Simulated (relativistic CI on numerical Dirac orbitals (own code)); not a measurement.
## Energy levels of Am²⁰⁺

Method of calculation: Dirac-Coulomb-Breit CI, separate exchange-only KLI orbitals for each configuration, QED by a radiative potential, unscaled Slater integrals (own radial code, finite nucleus).

Configuration list (outside the closed core [Kr] 4d10 4f14): 5s2.5p6.5d7, 5s2.5p6.5d6.5f, 5s2.5p5.5d8, 5s2.5p6.5d6.6s, 5s2.5p4.5d9, 5s2.5p6.5d6.5g, 5s.5p6.5d8, 5s2.5p6.5d6.6p, 5s2.5p6.5d5.6s2, 5s2.5p6.5d5.5f.6s, 5s2.5p6.5d6.6d, 5p6.5d9, 5s2.5p6.5d5.6p2, 5s2.5p6.5d6.7s, 5s.5p5.5d9, 5s.5p6.5d6.6s2. Levels of other configurations are missing.

The lowest level is 5s2.5p6.5d7 4F_9/2, with 62 % of that term; Hund's rules for 5s2.5p6.5d7 give 4F with J = 9/2, in agreement.

```csv
No.,Configuration,Term,J,E (cm⁻¹),%,jj configuration (%)
1,5s2.5p6.5d7,4F,9/2,0,62,5d5/2^3 (98)
2,5s2.5p6.5d7,2P,3/2,20194,49,5d5/2^3 (98)
3,5s2.5p6.5d7,2D,5/2,32664,49,5d5/2^3 (95)
4,5s2.5p6.5d7,4F,7/2,89301,87,5d3/2^3 5d5/2^4 (99)
5,5s2.5p6.5d7,2H,9/2,105221,35,5d3/2^3 5d5/2^4 (97)
6,5s2.5p6.5d7,4P,3/2,105437,35,5d3/2^3 5d5/2^4 (99)
7,5s2.5p6.5d7,4P,5/2,109010,58,5d3/2^3 5d5/2^4 (96)
8,5s2.5p6.5d7,4P,1/2,112250,52,5d3/2^3 5d5/2^4 (99)
9,5s2.5p6.5d7,2H,11/2,122390,100,5d3/2^3 5d5/2^4 (100)
10,5s2.5p6.5d7,2F,7/2,130412,49,5d3/2^3 5d5/2^4 (97)
11,5s2.5p6.5d7,2F,5/2,138217,65,5d3/2^3 5d5/2^4 (96)
12,5s2.5p6.5d7,2D,3/2,168800,86,5d3/2^3 5d5/2^4 (95)
13,5s2.5p6.5d7,4F,5/2,194043,59,5d3/2^2 5d5/2^5 (97)
14,5s2.5p6.5d7,4P,3/2,199679,37,5d3/2^2 5d5/2^5 (96)
15,5s2.5p6.5d7,2P,1/2,209837,52,5d3/2^2 5d5/2^5 (99)
16,5s2.5p6.5d7,2H,9/2,213702,60,5d3/2^2 5d5/2^5 (99)
17,5s2.5p6.5d7,2F,7/2,218290,49,5d3/2^2 5d5/2^5 (95)
18,5s2.5p6.5d7,2D,5/2,261062,71,5d3/2^2 5d5/2^5 (97)
19,5s2.5p6.5d7,2D,3/2,310478,55,5d3/2 5d5/2^6 (97)
20,5d6(5D).6s,6D,9/2,919758,41,5d5/2^2 6s (93)
21,5d6(3F).6s,2F,7/2,935538,25,5d5/2^2 6s (96)
22,5d6(3P).6s,4P,5/2,937724,42,5d5/2^2 6s (93)
23,5d6(3P).6s,2P,3/2,947098,28,5d5/2^2 6s (95)
24,5p5.5d8(3F),4G°,11/2,952295,88,5p3/2^3 5d5/2^4 (91)
25,5p5.5d8(3F),4F°,9/2,959716,46,5p3/2^3 5d5/2^4 (74)
26,5p5.5d8(3F),2D°,5/2,959742,51,5p3/2^3 5d5/2^4 (86)
27,5p5.5d8(1D),2P°,1/2,968842,35,5p3/2^3 5d5/2^4 (71)
28,5p5.5d8(1D),2F°,7/2,971951,50,5p3/2^3 5d5/2^4 (89)
29,5d6(3P).6s,4P,1/2,972177,38,5d5/2^2 6s (83)
30,5p5.5d8(3F),4D°,7/2,979129,28,5p3/2^3 5d5/2^4 (47)
31,5p5.5d8(1D),2P°,3/2,991195,22,5p3/2^3 5d5/2^4 (50)
32,5d6(5D).6s,6D,7/2,1000657,66,5d3/2^3 5d5/2^3 6s (92)
33,5d6(3F).5f,4G°,9/2,1002229,23,5d5/2^2 5f5/2 (87)
34,5d6(5D).5f,6G°,11/2,1004841,25,5d5/2^2 5f5/2 (75)
35,5p5.5d8(3F),2D°,5/2,1008535,17,5d5/2^2 5f5/2 (56)
36,5d6(5D).6s,6D,9/2,1008971,39,5d3/2^3 5d5/2^3 6s (91)
37,5d6(5D).6s,6D,3/2,1015709,42,5d3/2^3 5d5/2^3 6s (92)
38,5d6(5D).5f,6G°,13/2,1017194,33,5d5/2^2 5f7/2 (54)
39,5d6(5D).6s,4D,5/2,1017921,44,5d3/2^3 5d5/2^3 6s (95)
40,5d6(3P).5f,4D°,3/2,1017993,27,5d5/2^2 5f5/2 (88)
41,5d6(5D).5f,6D°,5/2,1018462,15,5d5/2^2 5f5/2 (73)
42,5d6(3P).5f,4D°,1/2,1019844,54,5d5/2^2 5f5/2 (82)
43,5d6(5D).6s,4D,7/2,1021699,46,5d3/2^3 5d5/2^3 6s (98)
44,5s2.5p6.5d6.5f,4F°,7/2,1022313,15,5d5/2^2 5f5/2 (56)
45,5d6(5D).6s,4D,1/2,1022340,49,5d3/2^3 5d5/2^3 6s (93)
```

Energies count from the lowest computed level; ° marks odd parity. Percentages are summed over parent terms; the parents shown are those of the largest component, closed shells are left out there. Filled j subshells are mostly left out of the jj labels.

The mean weight of the leading LS term, summed over parents, in these 45 levels is 47 %, and that of the leading jj configuration (from the same eigenvectors) 88 %, so the LS labels are nominal.

At this charge energies of transitions that change n are usually good to better than 1 %, and those within a shell (Δn = 0) to a few per cent. Terms inside the open d or f shell come out too wide with unscaled integrals, by 10 to 20 % near the neutral atom and by less at high charge.

LS names give the leading component of a level, which can be under half, so a name can repeat, a term be missing and a line seem to break the LS rules.

Cost: the run behind this needed 1.7 s of wall time on one thread (processor not recorded).
